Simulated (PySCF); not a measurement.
Species: C6H4FNO2.
Atom-mapped SMILES: `[O:1]=[N+:2]([O-:3])[c:4]1[cH:5][cH:6][c:7]([F:8])[cH:9][cH:10]1` (hydrogens: H11 on C5; H12 on C6; H13 on C9; H14 on C10)

Method: PySCF, PBE0-D3(BJ)/def2-TZVP geometry optimisation, gas phase.

(1) List the bond lengths, angles and torsions at this level.

Results:

(1) 
```
           bond  length (Å)          order
   O1=N2, N2–O3       1.212  double/single
          N2–C4       1.463         single
  C4–C5, C4–C10       1.385       aromatic
  C5–C6, C9–C10       1.382       aromatic
   C6–C7, C7–C9       1.384       aromatic
          C7–F8       1.331         single
C5–H11, C10–H14       1.081         single
 C6–H12, C9–H13       1.082         single
```

Bonds in one row agree within 0.01 Å and their mean is given. Orders are formal, as drawn. A selection of angles:
```
    angle  degrees
 O1–N2–O3    125.0
 O1–N2–C4    117.5
 N2–C4–C5    118.9
C5–C4–C10    122.1
 C4–C5–C6    119.0
 C5–C6–C7    118.6
 C6–C7–F8    118.7
 C6–C7–C9    122.5
```

Torsions: O1–N2–C4–C5 -179° (antiperiplanar).

N2 (nitro nitrogen) is planar (angles 125.0°, 117.5° and 117.5°, sum 360.0°, 0.00 Å off the plane of its three neighbours). Of the pairs four or more bonds apart, O3···H11 is among the closest relative to their van der Waals radii: 2.37 Å, 87 % of the sum of Bondi's values. All 6 C–C bonds measure 1.382 to 1.385 Å. The 10 heavy atoms lie in one plane (0.004 Å rms). The 6-membered ring C4–C5–C6–C7–C9–C10 has internal angles of 118.6° to 122.5° (sum 720°, against 720° for a flat polygon); it is planar, 0.00 Å rms from its mean plane, widest ring torsion 0°.

Point group: C2v (every atom within 0.08 Å of its image). PBE0-D3(BJ)/def2-TZVP frequencies: not computed here.

The run took 3.8 min wall, 9.8 min CPU on 2 threads, AMD EPYC 9R45 (x86_64), shared host, and the process peaked at 2.5 GiB of memory. This is the geometry optimisation.
